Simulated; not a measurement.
Z-matrix (Å, degrees):
```
C
N 1 1.445
H 1 1.106 2 112.3
H 1 1.090 2 109.4 3 -120.2
H 1 1.093 2 109.8 3 120.5
N 2 1.400 1 111.0 3 61.8
C 2 1.445 1 111.7 3 -62.7
Ga 6 1.834 2 123.1 1 116.7
H 6 1.019 2 112.9 1 -62.8
H 7 1.106 2 112.3 1 62.7
H 7 1.090 2 109.4 1 -177.2
H 7 1.093 2 109.8 1 -57.8
C 8 1.967 6 115.0 2 179.9
C 8 1.960 6 116.2 2 -0.2
H 13 1.093 8 110.6 6 -119.8
H 13 1.091 8 111.6 6 0.8
H 13 1.093 8 110.7 6 121.6
H 14 1.091 8 109.6 6 3.6
H 14 1.093 8 110.8 6 -116.4
H 14 1.093 8 111.2 6 124.3
```

The species carries charge 0 and has multiplicity 1.

Question: List the r2SCAN/def2-TZVPP orbital energies in eV. (Best estimate.)

Answer: Computed: Occupied: -10121.23, -1243.43, -1099.87, -1099.75, -1099.75, -385.82, -385.10, -273.33, -273.33, -272.36, -272.25, -147.05, -100.03, -99.72, -99.68, -25.41, -20.50, -19.70, -19.51, -19.51, -19.48, -19.14, -18.26, -17.37, -17.13, -15.49, -12.59, -11.97, -11.55, -10.50, -9.83, -9.82, -9.76, -9.74, -9.59, -9.58, -9.05, -7.71, -6.60, -5.60, -5.12. Lowest empty: -0.43, 0.30, 1.31, 1.66, 2.32, 2.57, 2.75, 2.85.
